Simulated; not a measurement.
Consider the formal exchange of groups at a C–C bond: `O=C=CCBr` + `C[SiH3]` → `[SiH3]CCBr` + `C=C=O`.

Calculated with an electronic-structure code (gas phase, PBE0-D4/def2-TZVP geometries, no zero-point term in ΔE). CCSD(T)/CBS is the MP2 limit (def2-TZVPP, def2-QZVPP) plus CCSD(T) − MP2 in def2-TZVPP, frozen cores. This one scheme is used for every species. Functionals use def2-TZVPP. B3LYP here is the variant with VWN-RPA as its local correlation; programs differ in this. For Br outer-core shells are correlated without core-valence functions, which leaves a few kJ/mol of doubt a bond. Scalar relativity is left out up to krypton. One conformer a species, not always the lowest.

`O=C=CCBr`:

Cartesian coordinates in Å:
```
O -1.111 -2.402 0.281
C -0.908 -1.273 0.157
C -0.678 0.016 0.039
C 0.682 0.578 0.125
Br 1.458 1.023 -1.643
H -1.531 0.641 -0.193
H 0.694 1.524 0.659
H 1.394 -0.106 0.576
```

`C[SiH3]`:

Z-matrix (Å, degrees):
```
C
Si 1 1.871
H 1 1.092 2 110.8
H 1 1.092 2 110.8 3 -120.0
H 1 1.092 2 110.8 3 120.0
H 2 1.488 1 110.7 3 -179.9
H 2 1.488 1 110.7 3 -59.9
H 2 1.488 1 110.7 3 60.1
```

`[SiH3]CCBr`:

Cartesian coordinates in Å:
```
Si 0.507 0.199 -1.446
C 0.475 -0.269 0.382
C -0.852 0.035 1.024
Br -0.891 -0.450 2.920
H 0.244 1.654 -1.608
H 1.838 -0.123 -2.021
H -0.540 -0.555 -2.187
H 0.707 -1.334 0.469
H 1.278 0.272 0.890
H -1.094 1.096 1.001
H -1.671 -0.525 0.575
```

`C=C=O`:

Cartesian coordinates in Å:
```
C 0.374 0.281 -0.274
C -0.528 -0.397 0.387
O -1.326 -0.996 0.972
H 0.355 1.360 -0.244
H 1.125 -0.248 -0.841
```

```tsv
level	ΔE (kJ/mol)
LDA (SPW92)	6.2
B3LYP	8.8
```

Question: What does CCSD(T)/CBS give? (Estimate.)

Answer: Computed: +1.8 kJ/mol. The listed levels differ from it by 4.4, 7.0 kJ/mol.

Largest T1 diagnostic among the species: 0.016.

From BLYP to BHLYP (50 % exact exchange), in def2-TZVPP and without D4, ΔE moves by −6.5 kJ/mol. Leaving LDA and LC-ωPBE aside and taking each functional with its dispersion term where it has one, the values, not all of them listed here, spread over 7.3 kJ/mol, from ωB97M-V to BLYP-D4. LDA lies −3.4 kJ/mol from PBE without D4. At CCSD(T), def2-SVP lies +3.2 kJ/mol from the extrapolated value and def2-TZVPP +1.0 kJ/mol.

CCSD(T)/CBS has its own doubt, a few kJ/mol and more with outer-core shells, so smaller differences from it don't rank the levels.

Wall-clock times of runs on species here (5 to 11 atoms): BLYP-D4/def2-TZVPP single point (4 runs), 0.65 to 1.8 s each on 2 to 4 threads; LC-wPBE/def2-TZVPP single point (3 runs), 0.75 to 2.4 s each on 4 threads; B97M-V/def2-TZVPP single point (4 runs), 2.1 to 8.5 s each on 2 to 4 threads; PBE0-D4/def2-TZVP relaxation (4 runs), 2.9 to 18 s each on 2 to 4 threads; CCSD(T)/def2-TZVPP single point (4 runs), 3.9 s to 2.3 min each on 2 to 4 threads; CCSD(T)/def2-QZVPP single point, 61 s on 2 threads. They ran on AMD EPYC 9R45 or Arm Neoverse V2 (where recorded). Some hosts were shared, and the program was a development build.
